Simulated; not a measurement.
The gradient vanishes at this geometry of MgCl2.

```xyz
3

Mg     0.0002     0.0000     0.0002
Cl     1.5294     0.2942    -1.5204
Cl    -1.5296    -0.2942     1.5203
```
Charge 0, spin multiplicity 1.

Q: Minimum or saddle, according to frozen-core CCSD(T)/def2-TZVP, restricted as run?

A: Minimum. Harmonic wavenumbers (cm⁻¹): 109, 109, 322, 621. Frozen core orbitals: 11, fewer than the noble-gas cores hold.
